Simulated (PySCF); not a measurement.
Compound: C6H9F.
Atom-mapped SMILES: `[F:1][C:2]1=[CH:3][CH2:4][CH2:5][CH2:6][CH2:7]1` (hydrogens: H8 on C3; H9, H10 on C4; H11, H12 on C5; H13, H14 on C6; H15, H16 on C7)

Method: TDDFT PBE0/def2-SVPD, vertical, gas phase, core orbitals frozen in the response in PySCF 2.14.0, density-fitted response routines. The structure is a single GFN2-xTB conformer in the gas phase; no vibrational or solvent corrections.

Question: List the vertical singlet excitations with oscillator strengths and describe the spectrum.

Answer: 

| state | λ (nm) | E (eV) | f | main configurations (H = HOMO, L = LUMO) |
| --- | --- | --- | --- | --- |
| S1 | 192.3 | 6.45 | 0.027 | H→L (73%), H→L+1 (24%) |
| S2 | 176.4 | 7.03 | 0.116 | H→L+1 (48%), H→L+2 (24%), H→L (16%) |
| S3 | 172.5 | 7.19 | 0.058 | H→L+2 (57%), H→L+3 (14%), H→L+1 (10%) |
| S4 | 168.3 | 7.37 | 0.015 | H→L+3 (80%), H→L+2 (11%) |
| S5 | 165.3 | 7.50 | 0.053 | H→L+4 (79%) |
| S6 | 159.6 | 7.77 | 0.022 | H→L+5 (80%) |

Triplets, Tamm–Dancoff:

```json
{"state": "T1", "E (eV)": "4.38", "λ (nm)": "282.7", "main configurations (H = HOMO, L = LUMO)": "H→L (62%), H→L+1 (31%)"}
{"state": "T2", "E (eV)": "6.45", "λ (nm)": "192.4", "main configurations (H = HOMO, L = LUMO)": "H→L+1 (63%), H→L (31%)"}
```

The lowest singlet lies at 6.45 eV (192 nm, vacuum ultraviolet) and is weak; its leading configuration is HOMO→LUMO (73%). The strongest level in the table is S2 at 7.03 eV (176 nm, f = 0.116). Löwdin shares by element: HOMO carbon 70% or more, fluorine 12% (atoms not listed hold the other 18%); LUMO carbon 53% or more (atoms not listed hold the other 47%). Of the 6 states listed, 6 reach f = 0.01 and none stays under 0.0005. Orbital energies (eV): HOMO-3 -9.54, HOMO-2 -9.46, HOMO-1 -9.07, HOMO -6.91, LUMO 0.49, LUMO+1 0.90, LUMO+2 1.34. Weighted by f, the mean energy of these states is 7.17 eV. The window holds the lowest 6 singlets.

Time and hardware: the TDDFT PBE0/def2-SVPD run behind this (16 atoms in its input) took 30 s of wall time on one thread of Arm Neoverse V1, with a peak memory of 0.83 GiB. The host was shared, so the time is rough.
